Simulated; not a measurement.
A set of 12 reactions (ligand exchange), with CCSD(T)/CBS values in kJ/mol:

```json
{"reaction": "`O[SiH2]O[Si](O)(O)O` + `O[SiH2]F` → `O[Si](O)(O)O[SiH2]F` + `O[SiH2]O`", "ΔE": "5.9"}
{"reaction": "`C[N]([GeH3])[InH2]` + H₂Se → `[SeH][InH2]` + `C[NH][GeH3]`", "ΔE": "-84.7"}
{"reaction": "`BOCBS` + `O[SiH3]` → `[SiH3]OBS` + `BOC`", "ΔE": "-114.6"}
{"reaction": "`C[O][Ga]([SH])[Br]` + H₂S → `C[O][Ga]([SH])[SH]` + HBr", "ΔE": "40.1"}
{"reaction": "`Cl[Si](Cl)(Cl)Br` + H₂S → `S[Si](Cl)(Cl)Cl` + HBr", "ΔE": "28.6"}
{"reaction": "`BN[SiH]1CN1` + H–F → `F[SiH]1CN1` + `BN`", "ΔE": "-78.1"}
{"reaction": "`C#C[SiH](C)Cl` + H–F → `C[SiH](F)Cl` + `C#C`", "ΔE": "-103.7"}
{"reaction": "`O[SiH2]O[Si](O)(O)O` + H₂Se → `O[SiH2][SeH]` + `O[Si](O)(O)O`", "ΔE": "64.4"}
{"reaction": "`[OH][GeH2][F]` + `N[SiH](O)O` → `[OH][GeH2][NH][SiH](O)O` + H–F", "ΔE": "29.0"}
{"reaction": "`[AlH2][Se][SiH3]` + `N=C(N)O` → `N/C(O)=[N]\\[AlH2]` + `[SiH3][SeH]`", "ΔE": "25.4"}
{"reaction": "`C[O][Al]([CH3])[OH]` + H₂S → `[CH3][Al]([OH])[SH]` + CH₃OH", "ΔE": "17.2"}
{"reaction": "`[Li][O][Si](C)(C)C` + `O=C/C=C\\O` → `[Li-]1[O]C=CC=[O+]1` + `C[Si](C)(C)O`", "ΔE": "-116.7"}
```

Calculated with an electronic-structure code (gas phase, PBE0-D4/def2-TZVP geometries, no zero-point term in ΔE). CCSD(T)/CBS adds triple-zeta CCSD(T) − MP2 to the extrapolated MP2 energy (def2 sets, frozen cores). This one scheme is used for every species. Double bonds are as drawn, so ΔE can hold a change between cis and trans. DFT in def2-TZVPP. B3LYP here is the variant with VWN-RPA as its local correlation; programs differ in this. Elements past krypton have def2 core potentials. For Br, Ga, Ge, In, Li, Se outer-core shells are correlated without core-valence functions, which leaves a few kJ/mol of doubt a bond. Scalar relativity is left out up to krypton. One conformer a species, not always the lowest.

(1) Give the mean, mean absolute and largest difference (level minus CCSD(T)/CBS, kJ/mol) for: PBE-D4, r2SCAN-D4, PBE0-D4, B3LYP-D4, B2PLYP, B3LYP, HF/def2-TZVPP, MP2/def2-TZVPP, SCS-MP2/def2-TZVPP, CCSD/def2-TZVPP, HF/def2-QZVPP, MP2/def2-QZVPP, HF/CBS(def2), CCSD/CBS(def2). (Estimate.)

The largest T1 diagnostic in the set is 0.018, for `O=C/C=C\O` (customary mark 0.02).

CCSD(T)/CBS is a level of theory with its own doubt, and the functionals carry their triple-zeta basis error, so these figures describe this set and don't rank the functionals.

## Answers

(1) The program gave:
| level | mean | mean absolute | largest |
| --- | --- | --- | --- |
| PBE-D4 | -2.1 | 5.5 | -14.2 |
| r2SCAN-D4 | -2.5 | 4.8 | 12.4 |
| PBE0-D4 | -2.8 | 5.0 | -15.0 |
| B3LYP-D4 | -2.4 | 6.0 | -11.9 |
| B2PLYP | -2.2 | 6.5 | 16.4 |
| B3LYP | -4.0 | 9.6 | 25.6 |
| HF/def2-TZVPP | -5.3 | 16.8 | 32.6 |
| MP2/def2-TZVPP | 0.6 | 1.7 | 4.7 |
| SCS-MP2/def2-TZVPP | 0.3 | 3.4 | 6.9 |
| CCSD/def2-TZVPP | -0.5 | 3.7 | 6.5 |
| HF/def2-QZVPP | -5.0 | 17.7 | 35.3 |
| MP2/def2-QZVPP | 0.5 | 1.4 | 4.1 |
| HF/CBS(def2) | -5.0 | 17.8 | 35.7 |
| CCSD/CBS(def2) | -0.8 | 2.6 | -5.1 |

Wall times of runs on species here (2 to 15 atoms): PBE-D4/def2-TZVPP single point (41 runs), 0.2 to 15 s each on 2 to 4 threads, plus one NVIDIA H100 GPU for 5 of the runs; r2SCAN-D4/def2-TZVPP single point (41 runs), 0.45 to 14 s each on 2 to 4 threads, plus one NVIDIA H100 GPU for 5 of the runs; B3LYP-D4/def2-TZVPP single point (41 runs), 0.25 to 15 s each on 2 to 4 threads, plus one NVIDIA H100 GPU for 5 of the runs; MP2/def2-QZVPP single point (29 runs), 4.3 to 35 s each on 2 to 4 threads, plus one NVIDIA H100 GPU for 8 of the runs; CCSD(T)/def2-TZVPP single point (41 runs), 0.25 s to 2.8 min each on 2 to 4 threads, plus one NVIDIA H100 GPU for 12 of the runs; PBE0-D4/def2-TZVP vibrational analysis (34 runs), 1.2 s to 4.1 min each on 2 to 4 threads, plus one NVIDIA H100 GPU for 4 of the runs. They ran on various AMD EPYC, Arm Neoverse and Intel Xeon processors (where recorded). Some hosts and some GPUs were shared, so the times are rough. The program was a development build.
